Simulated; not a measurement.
C3H7NSi2, SMILES `[SiH3]C1=C=CN1[SiH3]`. Total charge 0; spin multiplicity 1.

Cartesian coordinates in Å:
```
Si -1.167 -1.527 -1.244
C -0.420 0.075 -0.804
C 0.214 1.225 -1.145
C -0.036 2.185 -0.162
N -0.258 0.850 0.432
Si 1.036 0.178 1.485
H -0.741 -2.583 -0.288
H -0.691 -1.844 -2.612
H -2.654 -1.470 -1.228
H 0.692 2.849 0.296
H 1.099 1.041 2.691
H 0.628 -1.194 1.868
H 2.300 0.215 0.714
```

Q: What are the harmonic wavenumbers in cm⁻¹ at PBE0-D4/def2-TZVP (finite differences of forces, unscaled)? (Best estimate.)

A: the program gave: 64, 90, 147, 208, 221, 244, 428, 503, 555, 629, 651, 661, 681, 699, 782, 864, 906, 914, 919, 929, 953, 969, 989, 1156, 1306, 1557, 2212, 2221, 2234, 2249, 2251, 2265, 3188.

Q: Is this a minimum?

A: Yes, all 33 modes are real.

Q: Give the ideal-gas thermochemistry at 298.15 K and 1 bar (rigid rotor, harmonic oscillator; point group C1, symmetry number 1).

A: Zero-point energy 207.2 kJ/mol; H(298) − E = 231.9 kJ/mol; entropy 375.5 J/(mol·K), of which translation 167.8, rotation 117.3, vibration 90.3; G(298) − E = 120.0 kJ/mol. Modes under 100 cm⁻¹ are hindered rotations or soft bends, so the harmonic entropy is rough.

Wall-clock times of runs on this molecule (13 atoms): PBE0-D4/def2-TZVP relaxation, 47 s; PBE0-D4/def2-TZVP vibrational analysis, 2.8 min. They ran on 4 threads of Intel Xeon 6975P-C. The hosts were shared, and the program was a development build.
